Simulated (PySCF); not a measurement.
Species: trans-RuH2(CO)4, C4H2O4Ru (singlet state).
Cartesian coordinates in Å at the PBE0-D3(BJ)/def2-SVP level; atoms count from 1:
```
atom  x, y, z in Å
Ru1    0.0085   -0.0070    0.0029
H2     0.0286   -0.0049    1.6695
H3    -0.0117   -0.0076   -1.6635
C4     1.9427   -0.0200   -0.0363
O5     3.0795   -0.0289   -0.0643
C6    -1.9264    0.0036    0.0092
O7    -3.0635    0.0081    0.0072
C8     0.0211    1.9276    0.0163
O9     0.0300    3.0647    0.0281
C10   -0.0024   -1.9419    0.0222
O11   -0.0083   -3.0790    0.0395
```

Computed, not measured: PBE0-D3(BJ)/def2-SVP geometry optimisation, gas phase, def2 core potentials past Kr (PySCF 2.14.0).

Q: Which atoms are bound to Ru1, and at what distances?

A: 6 atoms: H3 1.667 Å, H2 1.667 Å, C4 1.935 Å, C8 1.935 Å, C6 1.935 Å, C10 1.935 Å. The nearest atom not counted as bound is O5, at 3.07 Å (others tie with it).

Q: List the angles at Ru1.

A: 
```tsv
angle	degrees	distance of the outer atoms (Å)
H2–Ru1–H3	179.9	3.33
C8–Ru1–C10	179.0	3.87
C4–Ru1–C6	179.0	3.87
H3–Ru1–C10	90.5	2.57
H2–Ru1–C6	90.5	2.56
H2–Ru1–C4	90.5	2.56
H3–Ru1–C8	90.4	2.56
C6–Ru1–C8	90.1	2.74
C4–Ru1–C8	90.0	2.74
C6–Ru1–C10	90.0	2.74
C4–Ru1–C10	90.0	2.74
H3–Ru1–C4	89.5	2.54
H2–Ru1–C8	89.5	2.54
H2–Ru1–C10	89.5	2.54
H3–Ru1–C6	89.5	2.54
```

Q: What is the shape at Ru1?

A: Octahedral: the three widest angles are 179.9°, 179.0° and 179.0°, the others run from 89.5° to 90.5°.

Q: What are the other bond lengths?

A: C4–O5 and 3 like bonds 1.137 Å. (A selection.)

Q: Give some angles away from the centre.

A: Ru1–C4–O5 179.7°.

Charge 0, singlet. Whether it is a minimum is left open (no frequencies).

The run took 4.4 min on an Intel Xeon at 2.50 GHz with one thread, shared host, and the process peaked at 0.59 GiB of memory. This is the geometry optimisation.
